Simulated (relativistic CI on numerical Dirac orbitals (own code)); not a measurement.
## Forbidden lines of Bk9+

Method of calculation: Dirac-Coulomb-Breit CI, separate exchange-only KLI orbitals for each configuration, QED by a radiative potential, unscaled Slater integrals (own radial code, finite nucleus).

Configuration list (outside the closed core [Xe] 4f14 5d10 6s2): 5f6 6p2, 5f7 7s. The list is cut by size and lacks configurations that can hold low levels.

```
λ vac (nm)              Lower              Upper  Type   A (s⁻¹)        gf  Branching (%)
    224.24   5f6 6p2 7F_1 [2]  5f6 6p2 5G_2 [23]    M1  2.72e+01  1.02e-07           14.3
    275.88   5f6 6p2 7F_3 [4]  5f6 6p2 5G_3 [26]    M1  1.89e+01  1.51e-07            6.8
    279.16   5f6 6p2 7F_2 [3]  5f6 6p2 5F_3 [18]    M1  1.60e+01  1.31e-07           31.8
    291.42   5f6 6p2 7F_3 [4]  5f6 6p2 5G_2 [23]    M1  1.13e+02  7.18e-07           59.3
    297.70   5f6 6p2 7F_1 [2]  5f6 6p2 5G_2 [11]    M1  1.31e+02  8.73e-07           69.1
    308.00   5f6 6p2 7F_4 [5]  5f6 6p2 5G_3 [26]    M1  2.37e+02  2.36e-06           85.4
    338.48   5f6 6p2 7F_2 [3]  5f6 6p2 5H_3 [12]    M1  8.93e+01  1.07e-06           56.8
    355.95   5f6 6p2 7F_6 [8]  5f6 6p2 5H_7 [27]    M1  2.65e+01  7.56e-07           43.8
    358.25   5f6 6p2 7F_2 [3]  5f6 6p2 5G_2 [11]    M1  5.07e+01  4.88e-07           26.7
    364.45   5f6 6p2 7F_4 [5]  5f6 6p2 5F_3 [18]    M1  2.20e+01  3.07e-07           43.8
    371.93   5f6 6p2 7F_3 [4]  5f6 6p2 5H_4 [16]    M1  5.34e+01  9.96e-07           38.2
    381.10   5f6 6p2 7F_5 [6]  5f6 6p2 5G_4 [20]    M1  2.58e+01  5.06e-07           72.5
    387.46   5f6 6p2 7F_6 [8]  5f6 6p2 5G_5 [22]    M1  6.50e+01  1.61e-06           90.5
    399.15   5f6 6p2 7F_3 [4]  5f6 6p2 7F_2 [13]    M1  1.71e+02  2.04e-06           83.7
    400.93   5f6 6p2 7F_3 [4]  5f6 6p2 5H_3 [12]    M1  6.79e+01  1.14e-06           43.1
    432.79   5f6 6p2 7F_4 [5]  5f6 6p2 5H_4 [16]    M1  8.52e+01  2.15e-06           61.1
    445.80   5f6 6p2 7F_4 [5]  5f6 6p2 5I_5 [14]    M1  2.71e+01  8.89e-07           21.8
    448.10   5f6 6p2 7F_5 [6]  5f6 6p2 5L_6 [17]    M1  1.50e+01  5.86e-07           12.4
    469.89   5f6 6p2 7F_2 [3]   5f6 6p2 5D_1 [9]    M1  2.46e+02  2.44e-06           86.2
    483.97   5f6 6p2 7F_6 [8]  5f6 6p2 5L_6 [17]    M1  3.36e+01  1.53e-06           27.7
    516.27   5f6 6p2 7F_5 [6]  5f6 6p2 5I_5 [14]    M1  7.64e+01  3.36e-06           61.5
    523.86   5f6 6p2 5D_1 [9]  5f6 6p2 5D_0 [25]    M1  3.52e+02  1.45e-06           93.6
    557.12   5f6 6p2 7F_6 [8]  5f6 6p2 5L_7 [15]    M1  1.77e+01  1.23e-06           42.4
    562.83   5f6 6p2 7F_1 [2]   5f6 6p2 7F_0 [7]    M1  3.24e+02  1.54e-06          100.0
    799.43  5f6 6p2 5H_3 [12]  5f6 6p2 5I_4 [28]    M1  3.49e+01  3.01e-06           44.8
    900.38  5f6 6p2 5L_6 [10]  5f6 6p2 5L_6 [17]    M1  7.20e+01  1.14e-05           59.4
    985.78  5f6 6p2 5L_7 [15]  5f6 6p2 5H_7 [27]    M1  1.96e+01  4.28e-06           32.3
    1046.4   5f6 6p2 7F_6 [8]  5f6 6p2 5L_6 [10]    M1  2.61e+01  5.58e-06           84.2
    1191.4  5f6 6p2 5L_6 [10]  5f6 6p2 5L_7 [15]    M1  2.40e+01  7.67e-06           57.6
    1761.6   5f6 6p2 7F_1 [2]   5f6 6p2 7F_2 [3]    M1  1.90e+01  4.42e-06          100.0
```

Terms are leading LS components. Brackets give the number of a level in order of energy, since labels repeat. The list gives strong lines, with weight on those to low levels, among the lowest 200 of 4863 levels, so that lines to higher ones, which can be the strongest, are missing. Levels whose partners in the same complex of configurations lie outside the list can be far off, and so can their lines. Rates are taken at the computed energies, electric ones in the length gauge.

At this charge energies of transitions that change n are usually good to better than 1 %, and those within a shell (Δn = 0) to a few per cent. Terms inside the open d or f shell come out 10 to 20 % too wide with unscaled integrals. Levels and lines within the n = 5 or 6 shells can be off by up to 10 % or somewhat more, and those that change n by about 2 %, since core polarisation is missing.

LS names give the leading component of a level, which can be under half, so a name can repeat, a term be missing and a line seem to break the LS rules.

Run time: the run behind this took 11 s (wall time) on one thread (processor not recorded).
